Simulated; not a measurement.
Polarisabilities and homonuclear dispersion coefficients (atomic units). Method: scalar-relativistic Kohn-Sham, LDA (Slater exchange, VWN5 correlation), spin-polarised, spherical densities, finite nucleus; open shells are filled with parallel spins first; Fermi nuclear charge, rms radius of each element as measured or else 0.836 A^(1/3) + 0.57 fm; computed with a radial shooting solver on a logarithmic mesh with Libxc functionals. Response by self-consistent Sternheimer equations with the Hartree and adiabatic LDA kernel, the relativistic mass of each level held fixed and spin-orbit coupling left out. For heavy and open-shell atoms this level of theory can miss by tens of per cent. "Uncoupled" leaves out the induced potential. Quadrupole and octupole values are given only where no p, d or f shell is open.

| species | configuration | alpha1 (bohr^3) | alpha1, uncoupled | alpha2 (bohr^5) | alpha3 (bohr^7) | C6 | C8 | recommended alpha1 |
|---|---|---|---|---|---|---|---|---|
| Ni | [Ar] 3d8 4s2 | 43.90 | 79.33 | - | - | 343.7 | - | 49 +/- 3 |
| Cu+ | [Ar] 3d10 | 8.163 | 11.17 | 72.60 | 316.9 | 27.92 | 602.6 | - |
| Zn2+ | [Ar] 3d10 | 2.998 | 3.830 | 10.30 | 37.33 | 8.113 | 99.80 | - |
| Ga3+ | [Ar] 3d10 | 1.491 | 1.838 | 3.168 | 8.614 | 3.349 | 28.56 | - |
| Ge4+ | [Ar] 3d10 | 0.8721 | 1.053 | 1.328 | 2.802 | 1.672 | 10.88 | - |
| As5+ | [Ar] 3d10 | 0.5641 | 0.6711 | 0.6639 | 1.124 | 0.9398 | 4.932 | - |
| Se6+ | [Ar] 3d10 | 0.3903 | 0.4594 | 0.3718 | 0.5190 | 0.5727 | 2.509 | - |
| Br7+ | [Ar] 3d10 | 0.2833 | 0.3307 | 0.2254 | 0.2651 | 0.3699 | 1.385 | - |
| Kr8+ | [Ar] 3d10 | 0.2132 | 0.2471 | 0.1449 | 0.1461 | 0.2497 | 0.8131 | - |

Recommended values: Schwerdtfeger and Nagle, table of static dipole polarisabilities (2023 update), measured or computed.

Timing: 9 timed runs behind this needed 0.52 to 3.2 s of wall time each (median 0.55 s), on one thread (processor not recorded).
